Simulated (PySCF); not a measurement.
**Structure and vertical S1–T1 gap**

Method: TDA CAM-B3LYP/def2-SVP excited states, vertical, gas phase (PySCF). Geometry: GFN2-xTB.

Each molecule in one low-energy conformer. The parent is S=C(c1ccccc1)c1ccccc1.

Question: How does the vertical S1–T1 gap change along this series?
- S=C(c1ccccc1)c1ccccc1 (base)
- O=Cc1cccc(C(=S)c2ccccc2)c1 (H replaced by CHO)
- C#Cc1ccc(C(=S)c2ccccc2)cc1 (H replaced by ethynyl)

Answer: 
| molecule | S1 (eV) | S1 from | f(S1) | T1 (eV) | T1 from | S1 − T1 (eV) | S0–T1 spin-orbit coupling (cm⁻¹) | S1–T1 spin-orbit coupling (cm⁻¹) |
| --- | --- | --- | --- | --- | --- | --- | --- | --- |
| S=C(c1ccccc1)c1ccccc1 | 2.17 | HOMO→LUMO | 0.002 | 1.66 | HOMO→LUMO | 0.51 | 149.55 | 21.53 |
| O=Cc1cccc(C(=S)c2ccccc2)c1 | 2.17 | HOMO→LUMO | 0.002 | 1.66 | HOMO→LUMO | 0.51 | 150.28 | 21.06 |
| C#Cc1ccc(C(=S)c2ccccc2)cc1 | 2.13 | HOMO→LUMO | 0.003 | 1.62 | HOMO→LUMO | 0.51 | 148.54 | 23.22 |

The vertical S1–T1 gap is lowest for O=Cc1cccc(C(=S)c2ccccc2)c1 and highest for C#Cc1ccc(C(=S)c2ccccc2)cc1.

Cost: 3 timed runs behind this (inputs of 24 to 26 atoms) took 77 s to 3.6 min of wall time each, on one thread of various AMD EPYC and Arm Neoverse processors. The hosts were shared with other jobs.
